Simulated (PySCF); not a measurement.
Species: AlMe2(acnac), C₇H₁₄AlNO.
Structure used (PBE0-D3(BJ)/def2-SVP), in Å, numbered top down from 1:
```
atom  x, y, z in Å
Al1    1.180    0.143    0.890
C2     0.910    0.208    2.837
H3    -0.158    0.251    3.111
H4     1.396    1.092    3.286
H5     1.340   -0.673    3.346
C6     3.006    0.159    0.161
H7     3.019    0.166   -0.942
H8     3.591   -0.719    0.487
H9     3.568    1.048    0.497
O10    0.131    1.414    0.055
C11   -0.893    1.273   -0.700
C12   -1.513    2.548   -1.179
C13   -1.422    0.041   -1.075
C14   -0.891   -1.207   -0.671
C15   -1.561   -2.460   -1.159
N16    0.158   -1.320    0.116
H17   -2.380    2.382   -1.829
H18   -1.817    3.148   -0.307
H19   -0.754    3.136   -1.718
H20   -2.295    0.034   -1.726
H21   -2.366   -2.247   -1.872
H22   -1.990   -3.011   -0.306
H23   -0.826   -3.121   -1.644
H24    0.413   -2.287    0.302
```

Theory: TDDFT CAM-B3LYP/def2-SVPD, vertical, gas phase, core orbitals frozen in the response (PySCF).

Kohn–Sham orbitals with the atoms that hold most of them (Löwdin shares over 4%, at most four atoms; ? is withheld):

| orbital | ε (eV) | atoms |
| --- | --- | --- |
| HOMO-3 | -9.93 | O10 50%, C11 10%, C12 9%, N16 7% |
| HOMO-2 | -9.53 | C6 24%, C2 23%, Al1 17%, N16 9% |
| HOMO-1 | -8.60 | ? |
| HOMO | -7.63 | ? |
| LUMO | ? | C14 24%, C11 21%, N16 15%, O10 11% |
| LUMO+1 | 0.62 | Al1 35%, C15 11%, H24 8%, C13 5% |
| LUMO+2 | 1.49 | C15 21%, Al1 18%, H21 11%, H22 6% |

Task: Which atoms hold the HOMO-1, and with what shares?

Result: C13 (bonded to 2 C and H) 16%; C6 (bonded to Al and 3 H) 16%; C2 (bonded to Al and 3 H) 16%; Al1 (bonded to 2 C, N and O) 11%. By element: carbon 48% or more, aluminium 11%.

Task: Give the leading atoms of the HOMO.

Result: C13 (bonded to 2 C and H) 18%; C2 (bonded to Al and 3 H) 14%; C6 (bonded to Al and 3 H) 13%; N16 (bonded to Al, C and H) 12%. By element: carbon 45% or more, nitrogen 12%.

Task: What is the LUMO energy, and the HOMO–LUMO gap?

Result: ε(LUMO) = -0.49 eV; the gap is 7.14 eV (0.2624 hartree).

Task: The HOMO–LUMO gap is 7.14 eV. Where does the response calculation put the lowest singlet, and from which orbitals?

Result: S1 is at 4.31 eV (f = 0.144), 2.83 eV below the gap, made of HOMO→LUMO (96%). Without the coupling terms of the response equations the lowest excitation would equal the gap.

Task: One configuration dominates each of S1, S3, S4 and S5. Which, and how do the shares of the two leading atoms of either orbital change from the occupied to the empty one?

Result: 
- S1 (4.31 eV, f 0.144), HOMO→LUMO (96%): C13 18% → at most 12%, C2 14% → at most 12%, C14 at most 13% → 24%, C11 at most 13% → 21%
- S3 (5.51 eV, f 0.138), HOMO-1→LUMO (96%): C13 16% → at most 12%, C6 16% → at most 12%, C14 at most 11% → 24%, C11 at most 11% → 21%
- S4 (5.80 eV, f 0.0092), HOMO→LUMO+1 (91%): C13 18% → 5%, C2 14% → at most 6%, Al1 at most 13% → 35%, C15 at most 13% → 11%
- S5 (6.19 eV, f 0.0014), HOMO-2→LUMO (89%): C6 24% → at most 12%, C2 23% → at most 12%, C14 at most 9% → 24%, C11 at most 9% → 21%

Löwdin shares depend on the basis, the more so with diffuse functions.

The run took 1.9 min wall, 4.2 min CPU (grids of density and orbitals included) on an Intel Xeon Platinum 8375C at 2.90 GHz with 2 threads, on a shared host, and the process peaked at 2.2 GiB of memory.

One conformer stands for the species.
